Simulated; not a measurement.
Input:

Input:
```yaml
crystal:
  periodic: [false, false, false]
  atoms:
    - {symbol: W, position_ang: [-0.04983388, -0.06390797, -0.04952677]}
    - {symbol: O, position_ang: [1.76658929, -0.18117055, -0.57962878]}
    - {symbol: O, position_ang: [-0.41644217, -0.59383319, 1.54559479]}
    - {symbol: O, position_ang: [-0.88918372, 1.36615250, -0.50784335]}
basis:
  gaussian:
    orbitals: def2-TZVPD
hamiltonian:
  xc: {name: wB97M-V}
magnetization: {spin_polarized: true, initial_magnetization: 2}
output: {forces: true}
```

**Question.** Predict the final energy.

**Answer.** -292.73148 Eh (wB97M-V/def2-TZVPD). The basis has 163 functions.

This is the triplet (⟨S²⟩ = 2.009) at the given geometry, an excited spin state: the WO₃ molecule (W(VI), d⁰) has a closed-shell singlet ground state. The spin was set by rule; other spins were not relaxed.
